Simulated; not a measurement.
Species: Am I. Configuration: [Rn] 5f7 7s2. Calculated with a radial shooting solver on a logarithmic mesh with Libxc functionals: non-relativistic Kohn-Sham, exchange-only B88, spin-polarised, spherical densities, point nucleus; open shells are filled with parallel spins first (spin-orbit coupling, left out, can overturn this in heavy ions); relativity is left out, which matters for an element this heavy.

Normalised radial functions P(r) = r R(r), r in bohr:

| r | 5f up | 7s up |
|---|---|---|
| 0.001206 | 0.0000 | 0.0106 |
| 0.001675 | 0.0000 | 0.0140 |
| 0.002325 | 0.0000 | 0.0182 |
| 0.003227 | 0.0000 | 0.0230 |
| 0.00448 | 0.0000 | 0.0279 |
| 0.006219 | 0.0000 | 0.0318 |
| 0.008633 | 0.0001 | 0.0326 |
| 0.01198 | 0.0003 | 0.0274 |
| 0.01664 | 0.0009 | 0.0131 |
| 0.02309 | 0.0028 | -0.0110 |
| 0.03206 | 0.0085 | -0.0388 |
| 0.0445 | 0.0242 | -0.0529 |
| 0.06178 | 0.0626 | -0.0310 |
| 0.08576 | 0.1436 | 0.0284 |
| 0.119 | 0.2801 | 0.0738 |
| 0.1653 | 0.4398 | 0.0306 |
| 0.2294 | 0.5046 | -0.0764 |
| 0.3185 | 0.3153 | -0.0839 |
| 0.4421 | -0.1602 | 0.0660 |
| 0.6186 | -0.7134 | 0.1428 |
| 0.8588 | -0.9836 | -0.0333 |
| 1.192 | -0.8833 | -0.2272 |
| 1.655 | -0.5869 | -0.1421 |
| 2.297 | -0.2995 | 0.1756 |
| 3.189 | -0.1177 | 0.4524 |
| 4.427 | -0.0348 | 0.5109 |
| 6.146 | -0.0070 | 0.3620 |
| 8.532 | -0.0008 | 0.1627 |
| 11.84 | 0.0000 | 0.0438 |
| 16.44 | 0.0000 | 0.0062 |

5f up: eigenvalue -9.896 eV, 1 radial node at r = 0.402 bohr, <r> = 1.19 bohr, 90 % of the charge inside 1.90 bohr. 7s up: eigenvalue -2.767 eV, 6 radial nodes at r = 0.0202, 0.0744, 0.182, 0.390, 0.822, 1.94 bohr, <r> = 4.81 bohr, 90 % of the charge inside 7.10 bohr.

Time and hardware: the calculation behind this took 0.32 s of wall time on one thread (processor not recorded).
